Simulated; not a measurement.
A set of 12 reactions (redistribution), with CCSD(T)/CBS values in kJ/mol:

```json
{"reaction": "`O=CB(F)[SiH3]` + `O[SiH](F)S` → `FB(F)[SiH3]` + `O=C[SiH](O)S`", "ΔE": "-4.6"}
{"reaction": "`[AlH2][B]1CC1` + `[SiH3]B[CH2][InH2]` → `[SiH3]BB1CC1` + `[AlH2][CH2][InH2]`", "ΔE": "11.8"}
{"reaction": "`[OH][GaH][SeH]` + `O[CH2][In]([F])[F]` → `[OH][Ga]([OH])[SeH]` + `[CH3][In]([F])[F]`", "ΔE": "-178.7"}
{"reaction": "`[SH][In]([SH])[SH]` + `[AlH2][Br]` → `[SH][In]([SH])[Br]` + `[AlH2][SH]`", "ΔE": "1.5"}
{"reaction": "`[SiH3][SiH2][GeH2][SiH2][GeH3]` + `OC(=S)O[SiH3]` → `OC(=S)[O][GeH3]` + `[SiH3][SiH2][GeH2][SiH2][SiH3]`", "ΔE": "79.2"}
{"reaction": "`C[SiH](Br)Br` + `[OH][GaH][OH]` → `C[SiH2]Br` + `[OH][Ga]([OH])[Br]`", "ΔE": "-20.1"}
{"reaction": "`[SiH3][O][SnH3]` + `C[SiH2]O[SiH2]Cl` → `Cl[SiH2][O][SnH3]` + `C[SiH2]O[SiH3]`", "ΔE": "-7.7"}
{"reaction": "`[OH][In]([F])[CH2]F` + `OB(O)S` → `[OH][In]([F])[SH]` + `OB(O)CF`", "ΔE": "-52.5"}
{"reaction": "`FC[SiH2][ZnH]` + `[SiH3]OB(Cl)Cl` → `Cl[SiH2][ZnH]` + `FCB(Cl)O[SiH3]`", "ΔE": "-32.5"}
{"reaction": "`[F][Ga]([F])[F]` + `[OH][AlH][CH2][SeH]` → `[F][Ga]([F])[SeH]` + `[OH][AlH][CH2]F`", "ΔE": "44.5"}
{"reaction": "`F/C=[CH]/[AlH2]` + `CC(C)([SiH3])S` → `C[C](C)([AlH2])S` + `F/C=C/[SiH3]`", "ΔE": "23.7"}
{"reaction": "`C[O][Zn][CH3]` + `O=CC[SiH](O)Cl` → `[CH3][Zn][CH2]C=O` + `CO[SiH](O)Cl`", "ΔE": "-73.1"}
```

Calculated with an electronic-structure code (gas phase, PBE0-D4/def2-TZVP geometries, no zero-point term in ΔE). CCSD(T)/CBS adds triple-zeta CCSD(T) − MP2 to the extrapolated MP2 energy (def2 sets, frozen cores). This one scheme is used for every species. Double bonds are as drawn, so ΔE can hold a change between cis and trans. Functionals use def2-TZVPP. B3LYP here is the variant with VWN-RPA as its local correlation; programs differ in this. Elements past krypton have def2 core potentials. For Br, Ga, Ge, In, Se, Sn outer-core shells are correlated without core-valence functions, which leaves a few kJ/mol of doubt a bond. Scalar relativity is left out up to krypton. One conformer a species, not always the lowest. Close contacts that the SMILES don't draw, and that count in the energies: Se···Al 2.72 Å in `[OH][AlH][CH2][SeH]`.

(1) Give the mean, mean absolute and largest difference (level minus CCSD(T)/CBS, kJ/mol) for: r2SCAN-D4, PBE0-D4, B3LYP-D4, ωB97X-V, B2PLYP, r2SCAN, B3LYP, MP2/def2-TZVPP, CCSD/def2-TZVPP, CCSD(T)/def2-TZVPP, HF/def2-QZVPP, MP2/def2-QZVPP, SCS-MP2/def2-QZVPP, MP2/CBS(def2). (Best estimate.)

The largest T1 diagnostic in the set is 0.016, for `[OH][In]([F])[SH]` (customary mark 0.02).

CCSD(T)/CBS is a level of theory with its own doubt, and the functionals carry their triple-zeta basis error, so these figures describe this set and don't rank the functionals.

## Answers

(1) Computed: 
| level | mean | mean absolute | largest |
| --- | --- | --- | --- |
| r2SCAN-D4 | -1.2 | 5.0 | -16.3 |
| PBE0-D4 | -1.4 | 5.1 | 16.6 |
| B3LYP-D4 | -2.7 | 6.3 | -19.9 |
| ωB97X-V | -1.9 | 3.8 | -11.2 |
| B2PLYP | -2.9 | 4.1 | -18.1 |
| r2SCAN | -1.4 | 5.2 | -16.7 |
| B3LYP | -4.6 | 7.7 | -26.0 |
| MP2/def2-TZVPP | 0.7 | 4.9 | 19.0 |
| CCSD/def2-TZVPP | -1.8 | 2.7 | -9.7 |
| CCSD(T)/def2-TZVPP | -0.5 | 3.2 | -8.0 |
| HF/def2-QZVPP | -9.7 | 10.8 | -30.1 |
| MP2/def2-QZVPP | 1.1 | 3.6 | 15.8 |
| SCS-MP2/def2-QZVPP | -0.1 | 2.6 | 10.5 |
| MP2/CBS(def2) | 1.2 | 3.3 | 11.5 |

Wall-clock times of runs on species here (4 to 17 atoms): PBE0-D4/def2-TZVPP single point (48 runs), 0.7 to 9 s each on 2 to 4 threads, plus one NVIDIA H100 GPU for 4 of the runs; r2SCAN-D4/def2-TZVPP single point (48 runs), 1.1 to 14 s each on 2 to 4 threads, plus one NVIDIA H100 GPU for 4 of the runs; wB97X-V/def2-TZVPP single point (48 runs), 1.9 to 18 s each on 2 to 4 threads, plus one NVIDIA H100 GPU for 4 of the runs; MP2/def2-QZVPP single point (38 runs), 3.3 to 47 s each on 2 to 4 threads, plus one NVIDIA H100 GPU for 6 of the runs; PBE0-D4/def2-TZVP relaxation (48 runs), 4.5 s to 7.2 min each on 2 to 4 threads, plus one NVIDIA H100 GPU for 8 of the runs; PBE0-D4/def2-TZVP vibrational analysis (33 runs), 17 s to 6.1 min each on 2 to 4 threads, plus one NVIDIA H100 GPU for 3 of the runs. They ran on various AMD EPYC, Arm Neoverse and Intel Xeon processors (where recorded). Some hosts and some GPUs were shared with other jobs. The program was a development build.
